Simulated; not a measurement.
A set of 12 reactions (ligand exchange), with CCSD(T)/CBS values in kJ/mol:

```tsv
reaction	ΔE
`NB(F)[O][GeH3]` + NH₃ → `NB(N)F` + `[OH][GeH3]`	42.7
`C[SiH](F)S` + CH₃OH → `CO[SiH](C)S` + H–F	35.5
`C=[C]([SiH3])[InH2]` + `NB(O)Cl` → `NB(Cl)O[SiH3]` + `C=[CH][InH2]`	-72.1
`B[Si](O)(F)[SiH3]` + `C[SiH](O)F` → `BO[SiH](C)F` + `O[SiH](F)[SiH3]`	-166.3
`F[Si](F)(Cl)[GeH3]` + `CCN[SiH2]Cl` → `CC[N]([GeH3])[SiH2]Cl` + `F[SiH](F)Cl`	-2.5
`BC(O)=[Se]` + `N=C(O)[SiH3]` → `B/N=C(/O)[SiH3]` + `OC=[Se]`	-58.9
`N[C@@H]1N[Si@@H](O)S1` + H–F → `N[C@H]1N[Si@H](F)S1` + H₂O	-35.9
`N=[CH][AlH][F]` + `O[SiH3]` → `[F][AlH][O][SiH3]` + `C=N`	-177.3
`C[SiH](S)N[SiH3]` + `OC(O)=S` → `OC(=S)O[SiH3]` + `C[SiH](N)S`	-37.9
`B/N=C(/O)[SiH3]` + `[OH][In]([OH])[SH]` → `[OH][In]([SH])[O][SiH3]` + `BN=CO`	-114.2
`CC[O][In]([F])[F]` + NH₃ → `[NH2][In]([F])[F]` + `CCO`	9.5
`CO[SiH](N)F` + `CBO` → `CBO[SiH](N)F` + CH₃OH	6.7
```

Program: an electronic-structure code. Geometries: PBE0-D4/def2-TZVP. ΔE: electronic, gas phase. CCSD(T)/CBS adds triple-zeta CCSD(T) − MP2 to the extrapolated MP2 energy (def2 sets, frozen cores). This one scheme is used for every species. Double bonds are as drawn, so ΔE can hold a change between cis and trans. DFT in def2-TZVPP. B3LYP here is the variant with VWN-RPA as its local correlation; programs differ in this. Elements past krypton have def2 core potentials. For Ge, In, Se outer-core shells are correlated without core-valence functions, which leaves a few kJ/mol of doubt a bond. Scalar relativity is left out up to krypton. Each species was taken in one conformer, which may not be the lowest. Close contacts that the SMILES don't draw, and that count in the energies: Se···B 2.31 Å in `BC(O)=[Se]`.

Problem. Give the mean, mean absolute and largest difference (level minus CCSD(T)/CBS, kJ/mol) for: PBE-D4, r2SCAN-D4, PBE0-D4, B3LYP-D4, ωB97M-V, PBE, PBE0, B3LYP, HF/def2-TZVPP, MP2/def2-TZVPP, SCS-MP2/def2-TZVPP, HF/def2-QZVPP, HF/CBS(def2), CCSD/CBS(def2). (Estimate.)

Solution. Computed: 
```tsv
level	mean	mean absolute	largest
PBE-D4	7.7	8.8	21.9
r2SCAN-D4	2.7	3.3	13.0
PBE0-D4	4.4	6.1	16.6
B3LYP-D4	-0.2	3.3	-11.2
ωB97M-V	0.6	2.6	6.2
PBE	7.6	9.9	27.5
PBE0	4.3	7.0	21.6
B3LYP	-0.5	6.6	18.2
HF/def2-TZVPP	-9.1	12.0	-23.8
MP2/def2-TZVPP	-2.0	3.5	-12.0
SCS-MP2/def2-TZVPP	-3.5	4.3	-12.1
HF/def2-QZVPP	-9.8	12.9	-25.5
HF/CBS(def2)	-9.9	13.0	-25.7
CCSD/CBS(def2)	-1.4	2.1	-3.9
```

The largest T1 diagnostic in the set is 0.019, for `BC(O)=[Se]` (customary mark 0.02).

CCSD(T)/CBS is a level of theory with its own doubt, and the functionals carry their triple-zeta basis error, so these figures describe this set and don't rank the functionals.

Wall times of runs on species here (2 to 16 atoms): PBE-D4/def2-TZVPP single point (44 runs), 0.2 to 9 s each on 2 to 4 threads, plus one NVIDIA H100 GPU for 5 of the runs; B3LYP-D4/def2-TZVPP single point (44 runs), 0.25 to 9 s each on 2 to 4 threads, plus one NVIDIA H100 GPU for 5 of the runs; MP2/def2-QZVPP single point (37 runs), 3.7 to 41 s each on 2 to 4 threads, plus one NVIDIA H100 GPU for 5 of the runs; PBE0-D4/def2-TZVP vibrational analysis (34 runs), 0.8 s to 5 min each on 2 to 4 threads, plus one NVIDIA H100 GPU for one of the runs. They ran on various AMD EPYC, Arm Neoverse and Intel Xeon processors (where recorded). Some hosts and some GPUs were shared, so the times are rough. The program was a development build.
